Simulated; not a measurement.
Values are calculated unless marked as measured or tabulated.
Correlation energies from several functionals, in hartree. Species: Mg [Ne] 3s2; Li [He] 2s1; He [He]. Code: a radial shooting solver on a logarithmic mesh with Libxc functionals. Model: non-relativistic Kohn-Sham, PBE, spin-polarised, spherical densities, point nucleus. Every spin shell is full or empty, so the densities are truly spherical. Functionals are evaluated on that one density, not self-consistently.

functional        Mg         Li         He
PW92        -0.88764   -0.15072   -0.11173
VWN5        -0.89176   -0.15140   -0.11212
PZ          -0.88505   -0.15009   -0.11155
Wigner      -0.60477   -0.10418  -0.095548
Chachiyo    -0.87049   -0.14757   -0.10869
PBE         -0.40910  -0.051003  -0.041064
PBEsol      -0.48341  -0.064390  -0.051601
AM05        -0.79815   -0.13163  -0.097180
revTPSS     -0.42696  -0.052254  -0.045420
r2SCAN      -0.41384  -0.046039  -0.037704
B95         -0.46904  -0.054075  -0.041619

Run times: 3 timed runs behind this took 0.13 to 0.21 s of wall time each, on one thread (processor not recorded).
